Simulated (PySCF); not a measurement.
A PySCF script (with the pyscf-properties extension) for the NMR shieldings of SMILES FC(F)OC(F)(F)[SiH2][SiH2][SiH3], C2H8F4OSi3, on a GFN2-xTB geometry:

```python
import basis_set_exchange as bse
import numpy as np
from pyscf import gto, dft
from pyscf.prop import nmr

atoms = """
F    -2.967762   -0.516438    2.669406
C    -2.830936   -0.055938    1.414893
F    -4.052572   -0.130304    0.857891
O    -1.956902   -0.853884    0.727913
C    -0.887536   -0.257114    0.130620
F    -0.167674    0.452543    1.061475
F    -1.318436    0.722983   -0.729093
Si    0.204836   -1.595490   -0.757268
Si    1.801300   -0.348522   -1.894553
Si    2.545539    1.596948   -0.845139
H    -2.531217    1.003423    1.460074
H    -0.812911   -2.372915   -1.466633
H     0.631465   -2.404280    0.387245
H     1.260621   -0.063044   -3.236159
H     2.904654   -1.286381   -2.168506
H     3.556833    2.287827   -1.651628
H     1.453527    2.542114   -0.620020
H     3.158412    1.284789    0.447880
"""
names = dict.fromkeys(["F", "C", "O", "Si", "H"], "pcSseg-1")
basis = {el: gto.basis.parse(bse.get_basis(n, elements=[el], fmt="nwchem")) for el, n in names.items()}
mol = gto.M(atom=atoms, basis=basis, charge=0, verbose=0)
mf = dft.RKS(mol, xc="PBE0")
mf.grids.level = 2
mf.grids.alignment = dft.numint.BLKSIZE   # the property module wants whole blocks of grid points
mf.conv_tol = 1e-9
mf.kernel()

calc = nmr.RKS(mf)   # GIAO
C = mf.mo_coeff
Co = C[:, mf.mo_occ > 0]
resp = mf.gen_response(singlet=True, hermi=2)
def vind(x):   # induced exchange potential for any number of trial vectors
    d = np.einsum("pi,xij,qj->xpq", C, 2 * x.reshape(-1, C.shape[1], Co.shape[1]), Co, optimize=True)
    return np.einsum("xpq,pi,qj->xij", resp(d - d.transpose(0, 2, 1)), C, Co, optimize=True).ravel()
mo1, _ = nmr.rhf.solve_mo1(calc, with_cphf=vind)
sigma = calc.kernel(mo1)
for i, s in enumerate(sigma):   # ppm
    w = np.linalg.eigvalsh((s + s.T) / 2)
    print("%2d %-2s iso %8.1f  s11 %8.1f  s22 %8.1f  s33 %8.1f" % (i, mol.atom_pure_symbol(i), w.mean(), *w))
```

Question: What are the results?

Answer: 
```
 0 F  iso    272.4  s11    172.2  s22    302.6  s33    342.6
 1 C  iso     67.5  s11     46.1  s22     69.6  s33     86.9
 2 F  iso    269.6  s11    170.1  s22    297.5  s33    341.2
 3 O  iso    145.8  s11     77.9  s22    177.5  s33    182.1
 4 C  iso     50.5  s11     38.8  s22     54.2  s33     58.6
 5 F  iso    252.8  s11    133.6  s22    286.7  s33    337.9
 6 F  iso    248.7  s11    137.4  s22    278.7  s33    329.9
 7 Si iso    409.0  s11    373.6  s22    405.5  s33    448.1
 8 Si iso    482.1  s11    470.1  s22    480.0  s33    496.0
 9 Si iso    460.2  s11    447.0  s22    463.1  s33    470.5
10 H  iso     24.7  s11     21.1  s22     26.3  s33     26.7
11 H  iso     27.3  s11     23.3  s22     26.2  s33     32.5
12 H  iso     27.5  s11     23.9  s22     26.1  s33     32.4
13 H  iso     28.1  s11     24.4  s22     25.7  s33     34.3
14 H  iso     28.4  s11     24.5  s22     25.7  s33     34.9
15 H  iso     28.0  s11     24.3  s22     25.3  s33     34.4
16 H  iso     28.0  s11     23.9  s22     27.6  s33     32.5
17 H  iso     28.1  s11     24.6  s22     26.2  s33     33.4
```

These numbers come from an equivalent density-fitted implementation of the same equations, which agrees with the script to about 0.01 ppm for H and up to a few tenths of a ppm for heavy atoms, so last digits may differ.

Question: Turn these shieldings into chemical shifts. Shifts are taken against calculated references (same method and geometry level): 19F (σref 170.95) against CFCl3; 13C (σref 186.93) and 29Si (σref 349.16) and 1H (σref 31.72) against TMS; 17O (σref 336.08) against H2O.

Answer: Averaging equivalent atoms: F 5/6: -79.8; F 0/2: -100.1; C 4: 136.4; C 1: 119.4; O 3: 190.3; Si 7: -59.9; Si 9: -111.1; Si 8: -132.9; H 10: 7.06; H 11/12: 4.31; H 15/16/17: 3.69; H 13/14: 3.47 ppm. Unscaled 19F shifts against computed CFCl3 carry errors that often reach 10 to 50 ppm. Experimental scales use liquid or dissolved standards, which lie at an offset from isolated H2O (liquid H2O: subtract about 36 ppm).

Size and cost of the density-fitted run: 231 basis functions, 120 s wall time on 1 thread of an Arm Neoverse N1, shared host; peak memory 1 GiB.
